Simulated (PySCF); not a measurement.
Screening by computed properties: pick the candidate that meets the target.

Each SMILES stands for a single optimised conformer of the isolated species, non-relativistic unless stated. Electronic properties by PySCF.

The conformers computed, where there is a choice (atom-mapped SMILES and torsion angles):
- `[CH2:1]=[CH:2][C@H:3]1[SiH2:4][C@H:5]([SiH3:6])[SiH2:7]1`: C1–C2–C3–Si4 127°
- `[OH:1][C@H:2]([CH2:3][SiH3:4])[c:5]1[n:6][cH:7][cH:8][o:9]1`: O1–C2–C3–Si4 180°, O1–C2–C5–N6 35°, H–O1–C2–C3 76°
- `[F:1][CH:2]([F:3])[Si@H:4]([Cl:5])[C:6]1=[C:7]([Cl:8])[CH2:9][CH2:10]1`: F1–C2–Si4–Cl5 176°, C2–Si4–C6–C7 21°
- `[CH:1]#[C:2][C:3](=[O:4])[N:5]([CH3:6])[CH:7]1[CH2:8][CH2:9]1`: C2–C3–N5–C6 174°, C3–N5–C7–C8 -133°
- `[CH3:1][CH2:2][C:3]1=[CH:4][CH2:5][CH2:6][O:7]1`: C1–C2–C3–C4 98°
- `[CH2:1]=[P:2]([CH3:3])([CH3:4])[CH2:5][CH2:6][O:7][CH3:8]`: C1–P2–C5–C6 38°, P2–C5–C6–O7 64°, C5–C6–O7–C8 -166°

**Question.** Wanted: HOMO energy above -7.24 eV (PBE0/pcSseg-1) and smallest rotational constant below 0.8 GHz (GFN2-xTB), at GFN2-xTB geometries. Which candidate meets both?
A. `FC(F)[Si@H](Cl)C1=C(Cl)CC1`
B. `C=C[C@H]1[SiH2][C@H]([SiH3])[SiH2]1`
C. `C#CC(=O)N(C)C1CC1`
D. `CCC1=CCCO1`
E. `o1ccnc1[C@H](O)C[SiH3]`

**Answer.** B. Computed values:
```
                            species  HOMO energy  smallest rotational constant
         FC(F)[Si@H](Cl)C1=C(Cl)CC1     -7.63 eV                     0.461 GHz
             o1ccnc1[C@H](O)C[SiH3]     -7.29 eV                     0.840 GHz
                  C#CC(=O)N(C)C1CC1     -7.18 eV                     0.994 GHz
C=C[C@H]1[SiH2][C@H]([SiH3])[SiH2]1     -6.75 eV                     0.704 GHz
                         CCC1=CCCO1     -5.89 eV                     1.595 GHz
```

**Question.** Wanted: dipole moment above 1.4 D (PBE0/pcSseg-1) and HOMO–LUMO gap below 7 eV (PBE0/pcSseg-1), at GFN2-xTB geometries. Which candidate meets both?
A. `C1OC(CC)=CC1`
B. `C=C[C@H]1[SiH2][C@H]([SiH3])[SiH2]1`
C. `O[C@H](C[SiH3])c1ncco1`
D. `COCCP(C)(=C)C`

**Answer.** D. Computed values:
```csv
species,dipole moment,HOMO–LUMO gap
C=C[C@H]1[SiH2][C@H]([SiH3])[SiH2]1,0.45 D,6.38 eV
C1OC(CC)=CC1,0.82 D,6.91 eV
O[C@H](C[SiH3])c1ncco1,2.02 D,7.03 eV
COCCP(C)(=C)C,2.17 D,6.17 eV
```

Cost: 6 timed runs behind this (PBE0/pcSseg-1 NMR shielding; inputs of 16 to 23 atoms) needed 24 s to 2.6 min of wall time each (median 54 s), on one thread of various AMD EPYC and Intel Xeon processors (where recorded). Some hosts were shared with other jobs.
